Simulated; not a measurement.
Reactions of CH4AlClS (`[CH3][Al]([SH])[Cl]`).

Program: an electronic-structure code. Geometries: PBE0-D4/def2-TZVP. ΔE: electronic, gas phase. CCSD(T)/CBS is the MP2 limit (def2-TZVPP, def2-QZVPP) plus CCSD(T) − MP2 in def2-TZVPP, frozen cores. This one scheme is used for every species, atoms too. Functionals use def2-TZVPP. B3LYP here is the variant with VWN-RPA as its local correlation; programs differ in this. Open shells (•) are unrestricted, without spin–orbit coupling. Spin–orbit coupling would lower the free atoms: a little for Cl. One conformer a species, not always the lowest.

```tsv
reaction	ωB97M-V (kcal/mol)	B3LYP-D4 (kcal/mol)	B2PLYP (kcal/mol)	HF/CBS(def2) (kcal/mol)
`[CH3][Al]([SH])[Cl]` + H₂S → `[CH3][Al]([SH])[SH]` + HCl	13.2	13.0	13.3	15.5
`[CH3][Al]([SH])[Cl]` + H–F → `[F][Al]([SH])[Cl]` + CH₄	-41.8	-43.0	-43.9	-47.1
`[CH3][Al]([SH])[Cl]` → `[CH3][Al][SH]`• + Cl•	123.5	116.6	117.8	94.9
`[CH3][Al]([SH])[Cl]` + H₂ → `[CH3][AlH][Cl]` + H₂S	23.6	23.7	23.1	18.8
`[CH3][Al]([SH])[Cl]` + H₂O → `[CH3][Al]([OH])[SH]` + HCl	7.1	6.6	6.3	7.5
`[CH3][Al]([SH])[Cl]` + HCl → `[SH][Al]([Cl])[Cl]` + CH₄	-36.8	-37.5	-37.8	-40.5
`[CH3][Al]([SH])[Cl]` + H₂O → `[OH][Al]([SH])[Cl]` + CH₄	-31.5	-32.6	-33.3	-35.2
`[CH3][Al]([SH])[Cl]` + `CNCCN` → `C[NH][Al]([CH3])[Cl]` + `NCCS`	3.0	2.2	2.5	3.7
`[CH3][Al]([SH])[Cl]` + `O=C/C=C\O` → `[CH3][Al-]1([Cl])[O]C=CC=[O+]1` + H₂S	-35.4	-36.1	-34.5	-42.3
`[CH3][Al]([SH])[Cl]` + H–F → `[CH3][Al]([F])[SH]` + HCl	-4.7	-5.3	-5.8	-5.9
```

**Question.** Give the CCSD(T)/CBS values in the same order. (Best estimate.)

**Answer.** The program gave: 12.6, -41.8, 122.4, 24.5, 7.7, -37.4, -31.3, 2.7, -35.1, -4.1 kcal/mol.

Largest T1 diagnostic: 0.018, for `O=C/C=C\O`.

Wall times of runs on species here (2 to 15 atoms): CCSD(T)/def2-QZVPP single point (7 runs), 0.15 to 17 s each on 2 threads, plus one NVIDIA H100 GPU for one of the runs; PBE0-D4/def2-TZVP vibrational analysis (19 runs), 0.15 s to 3.3 min each on 2 to 4 threads, plus one NVIDIA H100 GPU for one of the runs. They ran on various AMD EPYC and Arm Neoverse processors (where recorded). Some hosts and some GPUs were shared with other jobs. The program was a development build.
